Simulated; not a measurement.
All-electron atom: Hg3+ in [Kr] 4d10 4f14 5s2 5p5 5d9 5f1 (not the ground configuration).

Calculated with a radial shooting solver on a logarithmic mesh with Libxc functionals: scalar-relativistic Kohn-Sham, B86b exchange with PBE correlation, spin-polarised, spherical densities, point nucleus; open shells are filled with parallel spins first (spin-orbit coupling, left out, can overturn this in heavy ions).

Energy parts (hartree):
part                       energy
total                 -19618.2906
kinetic                22030.3552
electron-nucleus      -48755.5890
Hartree                 7477.0132
exchange-correlation    -370.0700

Orbitals (lengths in bohr, moments of r in powers of bohr; r(max) is where P^2 peaks; r(90%) holds 90 % of the orbital's charge):
\begin{tabular}{lrrrrr}
orbital & occ. & eigenvalue (hartree) & r(90%) & <r> & r(max) \\ \hline
1s up & 1 & -3059.084 & 0.0303 & 0.01658 & 0.01022 \\
1s down & 1 & -3059.078 & 0.0303 & 0.01658 & 0.01022 \\
2s up & 1 & -543.5443 & 0.109 & 0.06990 & 0.05912 \\
2s down & 1 & -543.5380 & 0.109 & 0.06990 & 0.05912 \\
2p up & 3 & -468.8467 & 0.103 & 0.06328 & 0.04906 \\
2p down & 3 & -468.8394 & 0.103 & 0.06328 & 0.04906 \\
3s up & 1 & -130.2662 & 0.265 & 0.1806 & 0.1667 \\
3s down & 1 & -130.2613 & 0.265 & 0.1806 & 0.1667 \\
3p up & 3 & -108.6892 & 0.272 & 0.1821 & 0.1663 \\
3p down & 3 & -108.6836 & 0.272 & 0.1821 & 0.1663 \\
3d up & 5 & -86.01606 & 0.256 & 0.1650 & 0.1355 \\
3d down & 5 & -86.00949 & 0.256 & 0.1650 & 0.1355 \\
4s up & 1 & -29.95410 & 0.572 & 0.3991 & 0.3756 \\
4s down & 1 & -29.94415 & 0.572 & 0.3991 & 0.3756 \\
4p up & 3 & -22.88092 & 0.616 & 0.4254 & 0.3957 \\
4p down & 3 & -22.87107 & 0.616 & 0.4253 & 0.3958 \\
4d up & 5 & -14.49574 & 0.669 & 0.4488 & 0.4027 \\
4d down & 5 & -14.48428 & 0.668 & 0.4486 & 0.4027 \\
4f up & 7 & -5.19925 & 0.770 & 0.4816 & 0.3665 \\
4f down & 7 & -5.18356 & 0.768 & 0.4807 & 0.3664 \\
5s up & 1 & -5.98676 & 1.28 & 0.8953 & 0.8258 \\
5s down & 1 & -5.92728 & 1.27 & 0.8943 & 0.8244 \\
5p up & 3 & -4.05864 & 1.47 & 1.022 & 0.9233 \\
5p down & 2 & -3.99454 & 1.47 & 1.022 & 0.9222 \\
5d up & 5 & -1.86384 & 1.99 & 1.330 & 1.125 \\
5d down & 4 & -1.80312 & 2.00 & 1.336 & 1.127 \\
5f up & 1 & -0.46781 & 5.44 & 3.527 & 3.016 \\
\end{tabular}

The highest occupied level is 5f up at -12.730 eV. Spin moment in Bohr magnetons: 3.

Run time: the run behind this took 0.44 s on one thread (processor not recorded).
